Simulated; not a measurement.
Start from `[BH2][Zn][F]` and change one atom or group to get `[F][Zn][Cl]`.

PBE0-D4/def2-TZVP geometries, multiplicity 1.

Scalar relativity is left out up to krypton.

```json
{"property": "size of the dipole moment (B3LYP/def2-TZVPP) / D", "`[BH2][Zn][F]`": "2.90"}
{"property": "HOMO–LUMO gap (PBE0/def2-TZVPP) / eV", "`[BH2][Zn][F]`": "5.47"}
{"property": "LUMO energy (PBE0/def2-TZVPP) / eV", "`[BH2][Zn][F]`": "-2.94"}
{"property": "size of the dipole moment (PBE/def2-TZVPP) / D", "`[BH2][Zn][F]`": "2.72"}
{"property": "LUMO energy (B3LYP/def2-TZVPP) / eV", "`[BH2][Zn][F]`": "-3.18"}
{"property": "vertical ionisation energy (CCSD(T)/def2-TZVPP) / eV", "`[BH2][Zn][F]`": "10.79"}
```

Q: What does the change do to each property? (Best estimate.)

A: The calculation gave: 
```json
{"property": "size of the dipole moment (B3LYP/def2-TZVPP) / D", "`[F][Zn][Cl]`": "0.71", "shift": "-2.19"}
{"property": "HOMO–LUMO gap (PBE0/def2-TZVPP) / eV", "`[F][Zn][Cl]`": "7.64", "shift": "2.17"}
{"property": "LUMO energy (PBE0/def2-TZVPP) / eV", "`[F][Zn][Cl]`": "-1.79", "shift": "1.15"}
{"property": "size of the dipole moment (PBE/def2-TZVPP) / D", "`[F][Zn][Cl]`": "0.65", "shift": "-2.07"}
{"property": "LUMO energy (B3LYP/def2-TZVPP) / eV", "`[F][Zn][Cl]`": "-2.16", "shift": "1.02"}
{"property": "vertical ionisation energy (CCSD(T)/def2-TZVPP) / eV", "`[F][Zn][Cl]`": "12.07", "shift": "1.28"}
```

With PBE0 the HOMO falls by 1.02 eV and the LUMO rises by 1.15 eV, so the gap widens by about 2.17 eV. PBE moves the HOMO by -0.66 eV and ωB97M-V by -1.13 eV. The zero-point energy changes by -47.3 kJ/mol with -5 modes. Dipoles are sizes alone; their direction can turn.

B3LYP here is the variant with VWN-RPA as its local correlation; programs differ in this.

Wall-clock times of runs on species here (3 to 5 atoms): PBE0-D4/def2-TZVPP single point (2 runs), 1 to 1.4 s each; B97M-V/def2-TZVPP single point (2 runs), 2.5 to 4.9 s each; wB97M-V/def2-TZVPP single point (2 runs), 3.2 to 6.5 s each; PBE0-D4/def2-TZVP relaxation (2 runs), 4.8 to 10 s each; PBE0-D4/def2-TZVP vibrational analysis (2 runs), 14 to 37 s each. They ran on 2 to 4 threads of Arm Neoverse V1 or Arm Neoverse V2. The hosts were shared, so the times are rough. The program was a development build.
